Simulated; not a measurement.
Reactions of C2H7AlS (`[CH3][AlH][S]C`).

Gas-phase electronic energies from the program, PBE0-D4/def2-TZVP geometries. CBS: MP2 limit from def2 TZ/QZ plus the TZ coupled-cluster correction, frozen cores. This one scheme is used for every species, atoms too. Double bonds are as drawn, so ΔE can hold a change between cis and trans. DFT in def2-TZVPP. Open shells (•) are unrestricted, without spin–orbit coupling. Spin–orbit coupling would lower the free atoms: a little for Al, C, S. For Ge outer-core shells are correlated without core-valence functions, so the limit isn't a true one: a few kJ/mol of doubt a bond, and 10 to 20 or more in all where bonds break to atoms. Scalar relativity is left out up to krypton. One conformer a species, not always the lowest.

```tsv
reaction	PBE0-D4 (kJ/mol)	CCSD(T)/CBS(def2) (kJ/mol)
`[CH3][AlH][S]C` + `CN[Si](O)(F)Cl` → `CN[Si](F)(Cl)OC` + `C[S][AlH2]`	98	100
`[CH3][AlH][S]C` + GeH₄ → `C[S][AlH][GeH3]` + CH₄	-42	-38
`[CH3][AlH][S]C` → `C[CH2][AlH][SH]`	-5	-6
`[CH3][AlH][S]C` + `O[SiH3]` → `[CH3][AlH][O][SiH3]` + CH₃SH	-44	-52
`[CH3][AlH][S]C` + `[SiH3]/N=[CH]\[GeH3]` → `C[S][AlH][GeH3]` + `C/C=N\[SiH3]`	-45	-35
`[CH3][AlH][S]C` + H₂O → `C[S][AlH][OH]` + CH₄	-136	-141
`[CH3][AlH][S]C` → Al• + 2 C• + 7 H• + S•	3798	3801
`[CH3][AlH][S]C` + H₂ → `C[S][AlH2]` + CH₄	-25	-23
`[CH3][AlH][S]C` + H₂O → `[CH3][AlH][OH]` + CH₃SH	-21	-26
`[CH3][AlH][S]C` + `COCF` → `C[S][AlH2]` + `CCOCF`	32	31
```

Largest T1 diagnostic: 0.018, for Al•.

Wall times of runs on species here (2 to 14 atoms): PBE0-D4/def2-TZVPP single point (19 runs), 0.05 to 8.5 s each on 2 to 4 threads, plus one NVIDIA H100 GPU for one of the runs; PBE0-D4/def2-TZVP vibrational analysis (16 runs), 0.15 s to 6.4 min each on 2 to 4 threads. They ran on various AMD EPYC, Arm Neoverse and Intel Xeon processors (where recorded). Some hosts and some GPUs were shared, and the program was a development build.
